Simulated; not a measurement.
The gradient vanishes at this geometry of NbH4.

```xyz
5

Nb     0.0000     0.0000     0.0000
H      1.8615     0.0000     0.0000
H      0.0000     1.8615     0.0000
H     -1.8615     0.0000     0.0000
H      0.0000    -1.8615     0.0000
```
Charge 0, spin multiplicity 2.

Minimum or saddle, according to Hartree-Fock/def2-TZVP with def2 ECPs, unrestricted as run?

Saddle of order 4, 1165i, 883i, 866i, 866i cm⁻¹. Modes (cm⁻¹): 1165i, 883i, 866i, 866i, 694, 1636, 1636, 1832, 1883. The lowest imaginary mode moves mainly H2, H3, H4, H5. Stepping along it and relaxing lowers the energy by 233.8 kJ/mol: the bonds are kept, in a shape that is tetrahedral (that point against this one: H–Nb 1.78 against 1.86 Å; sorted bond angles differing by up to 65°, perhaps another electronic state), and the point group is then D2d (saddle of unresolved order (runs that reach this point disagree; here 89i cm⁻¹)). Further pushes lead 0.02 kJ/mol lower still, to a minimum (same bonds, tetrahedral; D2d). At the final point <S²> = 0.77. Spin–orbit coupling is left out, which matters for heavy atoms. The multiplicity was held at 2; other spin states were not compared, and one may lie lower.
